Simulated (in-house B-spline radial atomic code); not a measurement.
Configurations of Sg, with energies counted from [Rn] 5f14 (6d3/2)4 7s2. Computed with an all-electron radial atomic-structure program (B-spline basis): Dirac-Hartree-Fock, average of each configuration as written, Fermi nucleus of rms radius 5.96664 fm. Energies include first-order Breit, QED and recoil terms.

Occupations are held fixed; configurations that lie above the ionisation limit could autoionise.

```csv
configuration,E - E(ref) (eV),highest orbital,its <r> (bohr)
[Rn] 5f14 (6d3/2)1 (6d5/2)3 7s2,3.3672,6d5/2,2.381
[Rn] 5f14 (6d5/2)4 7s2,4.0997,6d5/2,2.355
[Rn] 5f14 (6d3/2)2 (6d5/2)1 7s2 8s1,5.7748,8s1/2,8.897
[Rn] 5f14 (6d3/2)3 7s2 (10d5/2)1,6.3974,10d5/2,54.76
[Xe] 4f14 (5d3/2)3 (5d5/2)6 5f14 6s2 6p6 (6d5/2)4 7s2 (9p1/2)1,227.62,9p1/2,21.89
```

Question: Order these further configurations by energy, lowest first.
A. [Rn] 5f14 (6d3/2)1 (6d5/2)2 (6g9/2)1 7s2
B. [Xe] 4f14 (5d3/2)3 (5d5/2)6 5f14 6s2 6p6 (6d3/2)4 7s2 8s1
C. [Rn] 5f14 (6d5/2)3 7s2 (10p1/2)1
D. [Rn] (5f5/2)6 (5f7/2)7 (6d5/2)4 7s2 11s1
E. [Rn] 5f14 (6d3/2)2 (6d5/2)2 7s2

Answer: E (2.4353 eV), A (8.9787 eV), C (9.7695 eV), D (37.357 eV), B (220.76 eV).

Cost: 11 timed runs behind this took 1.9 to 9.5 s of wall time each (median 2.1 s), on one thread (processor not recorded).
